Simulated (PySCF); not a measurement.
# Working with the constants of AtF⁺

r²SCAN constants of AtF⁺, ²Π (doublet), unpaired electrons π ↑ (At cc-pVDZ-PP with ECP60, F cc-pVDZ; scalar-relativistic core potentials (PySCF 2.14); masses 209.9871 and 18.9984 u):

* ωe: 640.6 cm⁻¹
* ωexe: 2.71 cm⁻¹
* Be: 0.24334 cm⁻¹
* αe: 0.00132 cm⁻¹
* D (centrifugal): 1.4e-07 cm⁻¹

Task: Give the vibrational terms G(v) and spacings up to v = 6.

Result: G(v) = ωe(v+½) − ωexe(v+½)².

```json
{"v": "0", "G(v) (cm⁻¹)": "319.6", "G(v) − G(v−1)": "", "Bv (cm⁻¹)": "0.2427"}
{"v": "1", "G(v) (cm⁻¹)": "954.8", "G(v) − G(v−1)": "635.2", "Bv (cm⁻¹)": "0.2414"}
{"v": "2", "G(v) (cm⁻¹)": "1584.6", "G(v) − G(v−1)": "629.8", "Bv (cm⁻¹)": "0.2400"}
{"v": "3", "G(v) (cm⁻¹)": "2208.9", "G(v) − G(v−1)": "624.3", "Bv (cm⁻¹)": "0.2387"}
{"v": "4", "G(v) (cm⁻¹)": "2827.8", "G(v) − G(v−1)": "618.9", "Bv (cm⁻¹)": "0.2374"}
{"v": "5", "G(v) (cm⁻¹)": "3441.3", "G(v) − G(v−1)": "613.5", "Bv (cm⁻¹)": "0.2361"}
{"v": "6", "G(v) (cm⁻¹)": "4049.4", "G(v) − G(v−1)": "608.1", "Bv (cm⁻¹)": "0.2348"}
```

Spin–orbit coupling is left out, which matters for elements this heavy, above all for dissociation energies. The state was picked by a PBE0 search and need not be the measured ground state.
